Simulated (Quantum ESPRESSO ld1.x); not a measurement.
The neptunium ion Np49+, configuration [Kr] 4d8.

Calculated with ld1.x of Quantum ESPRESSO 7.5: Dirac Kohn-Sham, LDA (Slater exchange, Perdew-Zunger correlation), spin-unpolarised, spherical densities, point nucleus; open shells are shared between the two j in proportion to 2j + 1.

Energy parts (eV):
| part | energy |
|---|---|
| total | -740443 |
| kinetic | 924155 |
| electron-nucleus | -1812215 |
| Hartree | 157802 |
| exchange-correlation | -10184 |

Orbitals (lengths in bohr, moments of r in powers of bohr; <r^-3> diverges for s and p1/2):
orbital  occ.  eigenvalue (eV)  <r^-3>      <r>
1s1/2       2          -121241       -  0.01343
2s1/2       2         -24678.3       -  0.05557
2p1/2       2         -23889.4       -  0.04494
2p3/2       4         -19850.7   36740  0.05531
3s1/2       2         -7989.54       -   0.1437
3p1/2       2         -7638.02       -   0.1349
3p3/2       4         -6686.85    9370   0.1528
3d3/2       4         -6142.42    1665   0.1316
3d5/2       6         -5949.87    1275   0.1369
4s1/2       2         -3546.12       -   0.2940
4p1/2       2         -3389.27       -   0.2896
4p3/2       4         -3087.44    3076   0.3174
4d3/2     3.2         -2846.64   541.9   0.3051
4d5/2     4.8         -2786.07   408.4   0.3127

The highest occupied level is 4d5/2 at -2786.1 eV. Summed over all electrons, <r^2> = 2.160 bohr^2, which gives a Langevin (diamagnetic) susceptibility term of -1.71 x 10^-6 cm^3/mol. The density falls to 0.001 e/bohr^3 at r = 0.88 bohr. For comparison, the ionisation energy in NIST's Atomic Spectra Database is 2817 eV (theoretical). In exact Kohn-Sham theory the highest level is minus the ionisation energy; the functional's error, spin-orbit coupling or QED terms that a run lacks, the filling of open shells and the uncertainty of a tabulated value can all part the two.

Beside tabulated values, note that spin-unpolarised runs miss the spin-polarisation part of the exchange energy of open shells.

Run time: the calculation behind this took 1.1 s (wall time) on one thread (processor not recorded).
